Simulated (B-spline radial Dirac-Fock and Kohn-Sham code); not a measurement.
Calculated with a radial B-spline solver, using ΔSCF Dirac-Fock with Breit, self-energy and vacuum polarisation, finite nucleus, configuration average. K edges are those of the screened (neutral excited atom) model, which lie within a few eV to tens of eV of tabulated edges.

An X-ray tube with a actinium target emits Kα1 at 90881.4 eV and Kβ1 at 102829.1 eV. K edges of lighter neighbours: Po 93092.3 eV, At 95715.4 eV, Rn 98394.4 eV, Fr 101126.4 eV, Ra 103913.2 eV.

Q: Which of these can serve as a Kβ filter, and which fluoresce under Kα1?

A: A Kβ filter needs its edge between the two lines: Po, At, Rn, Fr. Kα1 excites none of their K shells.
